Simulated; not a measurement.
`BB(C)O` and `BB(C)F` differ in one atom or group.

PBE0-D4/def2-TZVP geometries, multiplicity 1. Each molecule was computed in one conformer, which needn't be the lowest.

```csv
property,`BB(C)O`
"ideal-gas entropy at 298 K and 1 bar (rigid rotor, harmonic PBE0-D4/def2-TZVP) / J/(mol·K)",315
HOMO–LUMO gap (PBE0/def2-TZVPP) / eV,5.77
LUMO energy (B3LYP/def2-TZVPP) / eV,-2.13
LUMO energy (ωB97M-V/def2-TZVPP) / eV,0.00
HOMO–LUMO gap (B3LYP/def2-TZVPP) / eV,5.36
zero-point energy (PBE0-D4/def2-TZVP) / kJ/mol,197.5
```

Q: What does the change do to each property? (An estimate is asked.)

A: the program gave:
```
                                                                                  property  `BB(C)F`  shift
ideal-gas entropy at 298 K and 1 bar (rigid rotor, harmonic PBE0-D4/def2-TZVP) / J/(mol·K)       316      1
                                                      HOMO–LUMO gap (PBE0/def2-TZVPP) / eV      6.06   0.29
                                                       LUMO energy (B3LYP/def2-TZVPP) / eV     -2.19  -0.06
                                                     LUMO energy (ωB97M-V/def2-TZVPP) / eV     -0.01  -0.01
                                                     HOMO–LUMO gap (B3LYP/def2-TZVPP) / eV      5.64   0.28
                                            zero-point energy (PBE0-D4/def2-TZVP) / kJ/mol     163.9  -33.6
```

With PBE0 the HOMO falls by 0.36 eV and the LUMO falls by 0.07 eV, so the gap widens by about 0.29 eV. PBE moves the HOMO by -0.30 eV and ωB97M-V by -0.36 eV. The zero-point energy changes by -33.6 kJ/mol with -3 modes. Modes under 60 cm⁻¹, often nearly free rotors, make the harmonic entropy too high.

B3LYP here is the variant with VWN-RPA as its local correlation; programs differ in this.

Wall-clock times of runs on species here (9 to 10 atoms): PBE0-D4/def2-TZVPP single point (2 runs), 2 to 2.5 s each; B97M-V/def2-TZVPP single point (2 runs), 5.5 to 10 s each; wB97M-V/def2-TZVPP single point (2 runs), 7 to 12 s each; PBE0-D4/def2-TZVP relaxation (2 runs), 20 to 57 s each; PBE0-D4/def2-TZVP vibrational analysis (2 runs), 75 s to 2 min each. They ran on 2 threads of AMD EPYC 7B13 or Arm Neoverse V1. The hosts were shared, and the program was a development build.
